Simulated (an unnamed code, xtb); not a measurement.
Zero-point energy: GFN2-xTB against PBE0 for 11 period-3 main-group species (kcal/mol; each level at its own relaxed geometries; xtb for GFN2-xTB; the unnamed code for the rest; where no basis is named, def2-TZVP; DFT functionals carry a dispersion term only where D3 is named).

```
species                                                                quantity  GFN2-xTB    PBE   PBE0  GFN2-xTB − PBE0
---------------------------------------------------  --------------------------  --------  -----  -----  ---------------
H5NSi2, N1[SiH2][SiH2]1 (C2v), singlet               harmonic zero-point energy     28.55  29.71  30.86            -2.31
C2H9NSi2, CC[Si@H]1N[SiH2]1 (C1), singlet            harmonic zero-point energy     64.91  64.92  67.11            -2.20
CH10Si3 (SMILES C[SiH]([SiH3])[SiH3]), singlet       harmonic zero-point energy     57.83  57.91  59.68            -1.85
ClH5O2Si2 (SMILES O[Si](O)([SiH3])Cl), singlet       harmonic zero-point energy     33.06  33.62  34.84            -1.78
[C4H5Si]+, singlet                                   harmonic zero-point energy     44.48  44.57  46.17            -1.69
Cl2H4OSi2 (SMILES O[Si]([SiH3])(Cl)Cl), singlet      harmonic zero-point energy     25.39  26.08  27.02            -1.63
C2H9ClSi2 (SMILES C[C@@H]([SiH3])[SiH2]Cl), singlet  harmonic zero-point energy     60.58  60.30  62.20            -1.62
CH9NSi2 (SMILES C[Si@H](N)[SiH3]), singlet           harmonic zero-point energy     58.93  58.56  60.35            -1.42
C2H8Cl2Si2 (SMILES CC[Si]([SiH3])(Cl)Cl), singlet    harmonic zero-point energy     57.97  57.53  59.32            -1.35
CH7ClSi2 (SMILES C[Si@H]([SiH3])Cl), singlet         harmonic zero-point energy     43.92  43.85  45.19            -1.27
CH2Cl2Si, C=[Si](Cl)Cl (C2v), singlet                harmonic zero-point energy     16.92  17.17  17.79            -0.86
```

Over these rows GFN2-xTB lies above PBE0 in 0 and below it in 11. Mean signed difference -1.64 kcal/mol (median -1.63), mean absolute 1.64 kcal/mol. Range: -2.31 (H5NSi2, N1[SiH2][SiH2]1 (C2v), singlet) to -0.86 (CH2Cl2Si, C=[Si](Cl)Cl (C2v), singlet); the mean absolute value is 3.5 % of the mean PBE0 value.

PBE0 is itself an approximate functional, so these are differences between two approximations. How the rows were picked: each rests on the lowest structure that PBE0 found for a species, here main-group singlets alone, and only if it has the bonds drawn (isomer and cluster sets apart). 278 such values of this class stand on points that pass the checks (modes over 15 cm⁻¹, clear bonding, no singlet with degenerate open orbitals and, where defined, T1 under 0.022 for singlets or 0.03 for open shells and <S²> within 0.1 of the pure value); species with a large T1 in CCSD(T) are not taken. For 147 of them GFN2-xTB reaches like points (same bonds, angles within 12°, torsions within 30°, angle sums at three-coordinate atoms within 8°) that pass too; the other 131 are left out, so the spread may be understated. These 11, one a species, are a random draw from those not tabulated elsewhere. Differences are taken before rounding.
